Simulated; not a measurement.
Relaxation of CH8AlNSi2 (13 atoms, charge 0, multiplicity 1), to a largest force component of 0.02 eV/Å in at most 50 steps.

All numbers below come from an electronic-structure code, RKS BLYP-D4/def2-SVP.

```xyz
13
Properties=species:S:1:pos:R:3:forces:R:3
C -0.708 -0.089 2.100 -1.56 0.39 0.25
N -0.920 -1.142 1.437 -0.20 -0.82 -0.17
Si 0.338 -1.817 0.400 1.05 0.58 0.68
Al 0.954 -0.310 -1.344 -0.35 -0.03 0.00
Si -0.264 1.730 -1.504 -0.27 0.30 0.27
H 0.175 0.530 2.035 1.25 0.69 0.14
H -1.539 0.341 2.704 0.07 0.07 0.25
H 1.613 -2.034 1.220 -0.24 -0.10 -0.06
H -0.081 -3.075 -0.118 -0.45 -1.40 -0.43
H 2.003 -0.692 -2.390 0.74 -0.23 -0.65
H -1.246 1.834 -0.365 0.01 0.10 -0.08
H 0.719 2.850 -1.372 -0.01 0.31 -0.07
H -1.022 1.839 -2.789 -0.05 0.13 -0.15
```

Q: Where does it end, and by what steps?

A: The run ended unconverged. After 49 steps the energy has fallen by 0.387 eV; H10 moved furthest, 1.68 Å.

```
step  energy less start (eV)  largest force component (eV/Å)  accepted
   0                  0.0000                           1.558       yes
   2                 -0.2250                           0.602       yes
   4                 -0.2866                           0.190       yes
   6                 -0.3057                           0.049       yes
   8                 -0.3120                           0.523        no
  10                 -0.3342                           0.171       yes
  12                 -0.3425                           0.498       yes
  14                 -0.3560                           0.292       yes
  16                 -0.3592                           0.097       yes
  18                 -0.3626                           0.075       yes
  20                 -0.3638                           0.089       yes
  22                 -0.3650                           0.055       yes
  24                 -0.3659                           0.111       yes
  26                 -0.3676                           0.022       yes
  28                 -0.3686                           0.124       yes
  30                 -0.3697                           0.144       yes
  32                 -0.3701                           0.051       yes
  34                 -0.3703                           0.038       yes
  36                 -0.3708                           0.205       yes
  38                 -0.3715                           0.065       yes
  40                 -0.3723                           0.084       yes
  42                 -0.3730                           0.067       yes
  44                 -0.3739                           0.101       yes
  46                 -0.3760                           0.052       yes
  48                 -0.3796                           0.336       yes
  49                 -0.3869                           0.359       yes
```

```xyz
13
Properties=species:S:1:pos:R:3
C -1.183 -0.322 1.748
N -0.714 -1.070 0.822
Si 0.974 -1.650 0.592
Al 0.644 -0.519 -1.552
Si 0.037 1.862 -1.339
H -0.589 -0.004 2.661
H -2.219 0.107 1.659
H 1.940 -1.210 1.679
H 0.911 -3.152 0.585
H 0.547 -1.295 -2.959
H 0.196 2.364 0.083
H 0.886 2.753 -2.229
H -1.411 2.101 -1.735
```

Time of the run: 2.5 min on 2 threads of Arm Neoverse V1, with other jobs on the host, peak memory 0.17 GiB.
